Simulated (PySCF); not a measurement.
# Identify the compound

The spectra below were simulated for a compound C₅H₈O₂.

$^{1}$H NMR (300 MHz, computed): δ 3.55 (s, 2H), 2.31 (s, 6H).

$^{13}$C{$^{1}$H} NMR (computed): δ 205.1, 66.4, 31.2.

PySCF calculation with geometry: GFN2-xTB and PBE0/pcSseg-1 with gauge-including orbitals; one conformer, isolated molecule, non-relativistic, averaged over atoms made equivalent by symmetry, fast rotation or ring inversion.

Referencing at the same level of theory: $^{1}$H, $^{13}$C against TMS.

Task: Choose the structure that fits.
A. CC(=O)CC(C)=O
B. O[C@H]1C=CCOC1
C. C=C(OC)C(C)=O
D. CO[C@@H]1CC=CO1
E. C=CC(=O)OCC

Result: A. 

Rings plus π bonds: 2 (no ring in the answer). 3 carbon signals for 5 carbons: some carbons are equivalent by symmetry or fast rotation. Carbon types of the structure: 2 × C, 1 × CH2, 2 × CH3, which accounts for all hydrogens. δC 205.1: ketone carbonyl carbon; low-lying n→π* states of the double bond to the heteroatom give a large paramagnetic term (-269 ppm). δC 66.4: sp3 CH2 α to a carbonyl. δC 31.2: methyl carbon α to a carbonyl; α to the electron-withdrawing carbonyl group. δH 3.55: hydrogen on an sp3 CH2 α to a carbonyl. δH 2.31: hydrogen on a methyl carbon α to a carbonyl; α to C=O.

The others: C=CC(=O)OCC would give 5 carbon signals, not 3; CO[C@@H]1CC=CO1 would give 5 carbon signals, not 3; C=C(OC)C(C)=O would give 5 carbon signals, not 3; O[C@H]1C=CCOC1 would give 5 carbon signals, not 3.

Shifts are as computed. Against solution values, carbons near 30 ppm lie about +3 ppm off and those near 130 ppm about +5 ppm. Of 1211 compounds with measured shifts, 218 miss one by over three times the rms of a fit or turn the order of signals round; such compounds aren't used in these exercises. No couplings were computed; multiplicities are counted from neighbouring protons, with m where these are inequivalent, close in shift, in a saturated or five-membered ring or joined by F or P, and br s for small geminal =CH2 splittings.

Run times: 5 timed runs behind this (PBE0/pcSseg-1 NMR shielding; inputs of 15 atoms) took 15 to 31 s of wall time each (median 16 s), on one thread of Arm Neoverse V1 (where recorded). Some hosts were shared, so the times are rough.
